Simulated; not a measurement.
Ionisation ladder of actinium, from Ac I to Ac III. Each ion is in the ground configuration listed by NIST, and IE = E(next ion) - E(this ion). Calculated with a radial shooting solver on a logarithmic mesh with Libxc functionals: scalar-relativistic Kohn-Sham, LDA (Slater exchange, Perdew-Wang correlation), spin-polarised, spherical densities, point nucleus; open shells are filled with parallel spins first (spin-orbit coupling, left out, can overturn this in heavy ions).

species  configuration  E (hartree)  IE, Delta-SCF (eV)  -e(HOMO) (eV)   HOMO  IE, NIST (eV)       kind  error (eV)
Ac I      [Rn] 6d1 7s2  -25690.8158               5.364          2.531  6d up          5.380       exp.      -0.016
Ac II         [Rn] 7s2  -25690.6186              12.018          9.473     7s          11.75  semi-emp.      +0.268
Ac III        [Rn] 7s1  -25690.1770              17.941         15.250  7s up          17.44  semi-emp.      +0.505

Reference values: NIST Atomic Spectra Database (exp. = measured, semi-emp. = semi-empirical, theory = theoretical value adopted there). Errors are taken from the NIST values before rounding. The ionisation energy per charge of the ion left behind rises most, in proportion, at Ac II ([Rn] 7s2), from 5.364 to 6.009 eV. Against the entries that are not theoretical the mean signed error is +1.6 % and the largest +2.9 %. Open shells are spherical and high-spin; term and fine-structure splittings are not resolved. Spin-orbit splitting is averaged out at the scalar-relativistic level.

Time and hardware: 4 timed runs behind this needed 0.45 to 5.7 s of wall time each, on one thread (processor not recorded).
